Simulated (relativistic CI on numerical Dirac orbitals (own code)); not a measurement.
## One change at a time: Lr89+

Base calculation: Dirac-Coulomb-Breit CI, KLI orbitals optimised for each configuration, a model potential for QED, unscaled Slater integrals.

CI space (outside the closed core [Ne]): 3s2 3p2, 3s2 3p 3d, 3s 3p3, 3s2 3d2, 3p4, 3s 3p2 3d, 3p2 3d2, 3s 3p 3d2, 3p3 3d, 3s2 3d 4s, 3s2 3d 4p, 3s2 3p 4s, 3s 3p 3d 4s, 3s2 3p 4p, 3p3 4s, 3s 3p 3d 4p, 3s2 3p 4d, 3s2 3p 4f, 3p3 4p, 3s 3p2 4s, 3p2 3d 4s, 3s 3p2 4p, 3p2 3d 4p, 3s 3p2 4d, 3s 3p2 4f, 3s2 4s2, 3s2 3p 5s, 3s2 4s 4p, 3s2 3p 5p, 3s2 3p 5d, 3s2 4p2, 3s2 3p 5f, 3s2 3p 5g, 3s 3p 4s2, 3s 3p 4s 4p, 3s 3p2 5s. Levels of other configurations are missing.

The lowest level and the first level of each name with at least 55 % of one term (blank where a level has no safe partner in the second run):

```csv
Level,Base (eV),Shift (eV)
3s2 3p2 3P_0,0.00,0.00
3s2 3p2 3P_1,1867.65,+0.15
3s2 3p2 1D_2,1880.09,+0.17
3s2 3p 3d 3F°_2,2201.34,+4.83
3s2 3p2 3P_2,3761.85,+0.49
3s2 3p2 1S_0,3793.04,+0.51
3s 3p3 3D°_3,4044.41,+14.46
3s 3p3 3P°_0,4054.80,+12.37
3s2 3p 3d 3P°_0,4149.13,+7.45
3s 3p2 3d 5D_0,4337.81,+19.46
3s2 3p 3d 3F°_4,4463.56,+3.92
3s2 3p 3d 3D°_3,4509.22,+4.03
3s2 3p 3d 1P°_1,4527.39,
3s 3p2 3d 3G_5,4743.94,+18.59
```

At this charge energies of transitions that change n are usually good to better than 1 %, and those within a shell (Δn = 0) to a few per cent.

One thing was changed in a second run, which moved the levels as shown. Which?
A. QED terms removed
B. Breit term removed
C. configuration mixing switched off

A. QED terms removed. QED shifts follow the density of s (and p1/2) electrons at the nucleus, so configurations move by their count of such electrons; where none moves, the smaller shifts of p3/2 electrons and of j = l + 1/2 against j = l − 1/2 set the pattern.

LS names give the leading component of a level, which can be under half, so a name can repeat, a term be missing and a line seem to break the LS rules.

Of two timed runs behind this, the shorter took 1.3 s of wall time and the longer 3.1 s, on one thread (processor not recorded).
